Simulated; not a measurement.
`[SnH3][CH2][SnH3]` + `C=CNCF` → `FC[NH][SnH3]` + `C=C[CH2][SnH3]`  (formal exchange of groups at the Sn–C bond)

Gas-phase electronic energies from the program, PBE0-D4/def2-TZVP geometries. CCSD(T)/CBS adds triple-zeta CCSD(T) − MP2 to the extrapolated MP2 energy (def2 sets, frozen cores). DFT in def2-TZVPP. B3LYP here is the variant with VWN-RPA as its local correlation; programs differ in this. def2 core potentials past Kr. For Sn outer-core shells are correlated without core-valence functions, which leaves a few kJ/mol of doubt a bond. One conformer a species, not always the lowest.

```
             level  ΔE (kJ/mol)  difference from CCSD(T)/CBS
            PBE-D4         -8.7                          5.3
         r2SCAN-D4        -10.1                          3.9
           PBE0-D4         -7.1                          6.9
          B3LYP-D4        -14.0                          0.0
           ωB97X-V        -11.6                          2.4
           ωB97M-V        -11.0                          3.0
            r2SCAN        -10.1                          3.9
             B3LYP        -13.9                          0.1
SCS-MP2/def2-TZVPP        -15.5                         -1.5
   CCSD/def2-TZVPP        -13.5                          0.5
CCSD(T)/def2-TZVPP        -13.0                          1.0
     HF/def2-QZVPP        -16.9                         -2.9
    MP2/def2-QZVPP        -12.7                          1.3
      HF/CBS(def2)        -16.9                         -2.9
     MP2/CBS(def2)        -13.1                          0.9
    CCSD/CBS(def2)        -14.5                         -0.5
       CCSD(T)/CBS        -14.0                            0
```

Largest T1 diagnostic among the species: 0.013.

In def2-TZVPP, CCSD(T) changes the Hartree–Fock value by +3.7 kJ/mol (the triples alone add +0.5 kJ/mol) and MP2 changes it by +4.6 kJ/mol.

CCSD(T)/CBS has its own doubt, a few kJ/mol and more with outer-core shells, so smaller differences from it don't rank the levels.

Wall-clock times of runs on species here (10 to 12 atoms): PBE-D4/def2-TZVPP single point (4 runs), 1.8 to 8 s each; B3LYP-D4/def2-TZVPP single point (4 runs), 2.9 to 14 s each; wB97X-V/def2-TZVPP single point (4 runs), 4.7 to 18 s each; B97M-V/def2-TZVPP single point (2 runs), 5.5 to 17 s each; PBE0-D4/def2-TZVP relaxation (4 runs), 13 to 55 s each; PBE0-D4/def2-TZVP vibrational analysis (2 runs), 6.9 to 13 min each. They ran on 4 threads of various Arm Neoverse and Intel Xeon processors (where recorded). Some hosts were shared with other jobs. The program was a development build.
